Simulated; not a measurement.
The indium ion In4+, configuration [Ar] 3d10 4p6 4d9 5d2 (not the ground configuration). Calculated with a radial shooting solver on a logarithmic mesh with Libxc functionals: Dirac Kohn-Sham, BLYP, spin-unpolarised, spherical densities, point nucleus; open shells are shared between the two j in proportion to 2j + 1.

Radial electron density D(r) = 4 pi r^2 rho(r):

```
   r/bohr * D(r) (the largest magnitude, 78.6, reaches the edge; | marks zero)
 0.001362 | *
 0.001816 |  *
 0.002422 |    *
  0.00323 |      *
 0.004309 |          *
 0.005747 |                *
 0.007665 |                       *
  0.01022 |                               *
  0.01363 |                                      *
  0.01819 |                                           *
  0.02426 |                                           *
  0.03235 |                                       *
  0.04315 |                                      *
  0.05755 |                                           *
  0.07676 |                                                    *
   0.1024 |                                                      *
   0.1365 |                                            *
   0.1821 |                                      *
   0.2429 |                                           *
    0.324 |                                        *
   0.4321 |                      *
   0.5763 |            *
   0.7686 |             *
    1.025 |          *
    1.367 |    *
    1.824 |*
    2.432 |*
    3.244 |*
    4.327 *
    5.771 *
    7.697 *
```

D(r) has 4 maxima, at r = 0.0210, 0.0923, 0.272, 0.806 bohr, and minima at 0.0411, 0.178, 0.609 bohr, inside which lie 2.03, 11.20, 29.18 electrons.

Time and hardware: the calculation behind this took 0.12 s of wall time on one thread (processor not recorded).
